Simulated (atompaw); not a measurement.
**Tm PAW (atompaw): all-electron and pseudo phase curves**

```
Element                 : thulium
Generator               : atompaw 4.2.0.5
Type                    : PAW
Functional              : LDA (PW92)
Relativity              : scalar-relativistic
Frozen core             : [Kr]
Valence charge          : 33
Reference configuration : 4d10 4f13 5s2 5p6 5d0 6s2 6p0
Partial waves           : 5s (bound): rc 2.25 bohr; 6s (bound): rc 2.35 bohr; 5p (bound): rc 1.95 bohr; 6p (bound, empty): rc 2.35 bohr; 4d (bound): rc 0.90 bohr; 5d (bound, empty): rc 2.35 bohr; 4f (bound): rc 1.00 bohr; 4f channel at 3.15 Ry: rc 1.00 bohr
Local potential         : bessel scheme, radius 1.60 bohr
Core correction         : smooth core density matched at 1.90 bohr
Augmentation charge     : gaussian compensation charge, radius 2.10 bohr; PAW radius 2.35 bohr; waves and projectors: custom polynom vanderbiltortho
```

The phase is arctan(r·u′/u) with u = r·R(r), unwrapped; energies in Ry, scanned from -15 to 5 Ry. A pole is an energy at which the radial function vanishes at the test radius. The pseudo phase is shifted by a multiple of π to meet the all-electron one at the reference energy, and phase errors are pseudo minus all-electron; the curves can meet again beyond the range given. Levels narrower than the energy grid can be missing from the lists of poles.

**Question.** For each channel, where are the poles, and over which energies does the pseudopotential scatter like the atom?

**Answer.**

```
channel  radius (bohr)  reference energy (Ry)  poles, all-electron  poles, pseudo  unbroken range about the reference energy with phases within 0.05 rad  phase error 1 Ry above the reference energy (rad)
      s           2.36                  -0.30                -3.76    -3.76, 4.45                                                              below 4.8                                             -0.010
      p           2.36                  -0.09                -1.52          -1.52                                                              below 1.7                                             -0.004
      d           2.36                  -0.07         -12.62, 1.63   -12.62, 2.20                                                              below 1.2                                             +0.042
      f           2.36                  -0.24                -0.17          -0.17                                                        the whole range                                             +0.000
```

Phases in the d channel:

| E (Ry) | all-electron | pseudo |
| --- | --- | --- |
| -15.00 | 1.460 | 1.463 |
| -14.52 | 1.459 | 1.461 |
| -14.04 | 1.457 | 1.459 |
| -13.56 | 1.454 | 1.457 |
| -13.08 | 1.452 | 1.455 |
| -12.60 | -1.672 | -1.669 |
| -12.12 | -1.694 | -1.691 |
| -11.64 | -1.696 | -1.693 |
| -11.16 | -1.699 | -1.696 |
| -10.68 | -1.702 | -1.698 |
| -10.20 | -1.705 | -1.701 |
| -9.72 | -1.709 | -1.704 |
| -9.24 | -1.712 | -1.708 |
| -8.76 | -1.716 | -1.711 |
| -8.28 | -1.721 | -1.715 |
| -7.80 | -1.726 | -1.719 |
| -7.32 | -1.731 | -1.724 |
| -6.84 | -1.737 | -1.730 |
| -6.36 | -1.743 | -1.735 |
| -5.88 | -1.750 | -1.742 |
| -5.40 | -1.759 | -1.750 |
| -4.92 | -1.769 | -1.759 |
| -4.44 | -1.780 | -1.769 |
| -3.96 | -1.794 | -1.782 |
| -3.48 | -1.811 | -1.798 |
| -3.00 | -1.833 | -1.818 |
| -2.52 | -1.862 | -1.845 |
| -2.04 | -1.903 | -1.884 |
| -1.56 | -1.966 | -1.946 |
| -1.08 | -2.080 | -2.058 |
| -0.60 | -2.343 | -2.324 |
| -0.12 | -3.160 | -3.160 |
| 0.36 | -4.168 | -4.146 |
| 0.84 | -4.512 | -4.472 |
| 1.32 | -4.655 | -4.603 |
| 1.80 | -4.739 | -4.674 |
| 2.28 | -4.801 | -4.719 |
| 2.76 | -4.858 | -4.752 |
| 3.24 | -4.919 | -4.778 |
| 3.72 | -4.996 | -4.800 |
| 4.20 | -5.114 | -4.821 |
| 4.68 | -5.332 | -4.841 |

The atompaw run behind this took 38 s on one thread (processor not recorded).
